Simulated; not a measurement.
B(CNMe)H3 (C₂H₆BN). Total charge 0; singlet. Geometry relaxed at r2SCAN-D4/def2-SVP.

```xyz
10

B    -0.488    0.373    1.986
C    -0.127    0.098    0.519
N     0.149   -0.111   -0.599
C     0.478   -0.365   -1.944
H    -0.427   -0.641   -2.507
H     1.202   -1.191   -2.005
H     0.921    0.533   -2.400
H     0.556    0.682    2.548
H    -0.964   -0.666    2.425
H    -1.300    1.290    1.976
```

Question: Estimate the harmonic wavenumbers at RKS r2SCAN-D4/def2-SVP (unscaled). Is this a minimum?

Answer: 25i, 144, 144, 343, 343, 675, 793, 794, 1052, 1090, 1090, 1127, 1127, 1128, 1429, 1457, 1457, 2341, 2414, 2494, 2495, 3040, 3147, 3147 cm⁻¹. Yes, no mode is imaginary beyond noise. Zero-point energy 199.0 kJ/mol. Hardware: 4 threads of Arm Neoverse V1 on a shared host. Wall time 37 s.
